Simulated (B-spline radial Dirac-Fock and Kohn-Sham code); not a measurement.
# Pa⁷⁷⁺: eigenvalues, ΔSCF and the reference

System: protactinium as Pa⁷⁷⁺, [Ne] 3s2 3p2.

The density-functional columns are spherical, spin-unpolarised Dirac-Kohn-Sham results without Breit or QED terms: −ε is minus the orbital energy of the initial state and ΔSCF the difference of two total energies. The reference in the last column comes from multi-electron Dirac-Fock with separately optimised hole states, Breit and Lamb-shift corrections added in first order. All numbers are from an atomic code on a B-spline grid, in eV; a selection of levels is shown. For the 1s level of heavy atoms much of the gap between ΔSCF and the reference is the Breit and QED part, -699.4 eV here; for other levels the error of the functional can be larger.

```tsv
level	LDA −ε	LDA ΔSCF	Dirac-Fock
K	119893.4	120718.7	120018.0
L1	27941.1	28144.6	28152.2
L2	27309.5	27562.4	27435.3
L3	23599.0	23807.2	23760.3
M1	11291.7	11374.3	11346.7
M2,3	10386.8	10469.7	10449.0
```

Values without a named source are computed, but for edge energies of neutral atoms, which are taken from tables.
